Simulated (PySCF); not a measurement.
Ga(Cl)3(SH2) (Cl3GaH2S), SMILES S.[Cl][Ga]([Cl])[Cl] (of its parts, which are bonded in the computed structure), neutral, multiplicity 1.

The structure is a stationary point at ωB97X-D3(BJ)/def2-SVP. A frequency run showed that this geometry is not a minimum. The structure was generated by enumeration; whether it is a known compound was not checked.

These are r2SCAN/def2-TZVP (PySCF) values and carry that method's errors.

Computed frontier levels, gap, dipole moment and polarisability:
```yaml
highest_occupied_level: -7.77 eV
lowest_empty_level: -1.84 eV
orbital_gap: 5.93 eV
dipole_moment: 0.973 e·Å
quadrupole, principal values (traceless, Buckingham form, about the centre of nuclear charge): -8.27, -4.92, 13.18 D·Å
mean_static_polarisability: 82.2 bohr³ (12.18 Å³)
polarisability_principal_values: 79.0, 83.5, 84.2 bohr³
```
